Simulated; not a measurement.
`CNC[TeH]` + `N[AsH2]` → `N[AsH][TeH]` + dimethylamine at 700 K and 1 bar (ligand exchange at a Te–C bond).

Program: an electronic-structure code. Geometries: PBE0-D4/def2-TZVP. ΔE: electronic, gas phase. CCSD(T)/CBS adds triple-zeta CCSD(T) − MP2 to the extrapolated MP2 energy (def2 sets, frozen cores). Elements past krypton have def2 core potentials. For As, Te outer-core shells are correlated without core-valence functions, which leaves a few kJ/mol of doubt a bond. Scalar relativity is left out up to krypton. Each species was taken in one conformer, which may not be the lowest.

```
      species  CCSD(T)/CBS energy (Eh)  H − E (kJ/mol)  S (J/(mol·K))
   `CNC[TeH]`               -402.71893           305.3          450.5
    `N[AsH2]`              -2292.09958           152.3          328.9
`N[AsH][TeH]`              -2559.85306           168.3          420.4
        `CNC`               -135.00321           296.9          352.4
```

H − E and S are ideal-gas, rigid-rotor, harmonic terms from PBE0-D4/def2-TZVP, for one conformer and one mirror image of each species. 1 Eh = 2625.50 kJ/mol, R = 8.31446 J/(mol·K).

Question: By hand: ΔE, ΔH, ΔS and ΔG.

Answer: ΔE = (-2559.85306) + (-135.00321) − (-402.71893) − (-2292.09958) = -0.03776 Eh = -99.1 kJ/mol. Δ(H − E) = 168.3 + 296.9 − 305.3 − 152.3 = 7.6, so ΔH = -91.5 kJ/mol. ΔS = 420.4 + 352.4 − 450.5 − 328.9 = -6.6 J/(mol·K). ΔG = -91.5 − 700 × (-6.6)/1000 = -86.9 kJ/mol.

Question: By hand: the equilibrium constant, and the temperature at which ΔG would vanish if ΔH and ΔS stayed fixed.

Answer: log₁₀ K = −ΔG/(RT ln 10) = 6.5. ΔG = 0 at ΔH/ΔS = 13864 K, far beyond where these terms or the molecules hold.

The number of gas molecules stays the same, so ΔS is small and ΔH decides. A doubt of 5 kJ/mol in ΔE shifts log₁₀ K by 0.4 here. Other conformers and mirror images would add mixing entropy, several J/(mol·K) or more a flexible species. Modes under 60 cm⁻¹, often nearly free rotors, make the harmonic entropy too high. These are equilibria of isolated gas molecules and say nothing of rates. Largest T1 diagnostic: 0.012 (customary marks: 0.02 for closed shells, 0.045 for open ones).

Wall times of runs on species here (6 to 11 atoms): PBE0-D4/def2-TZVP relaxation (4 runs), 12 to 47 s each; PBE0-D4/def2-TZVP vibrational analysis (4 runs), 45 s to 2.3 min each. They ran on 2 to 4 threads of Arm Neoverse V1 or Intel Xeon Platinum 8375C (where recorded). Some hosts were shared with other jobs. The program was a development build.
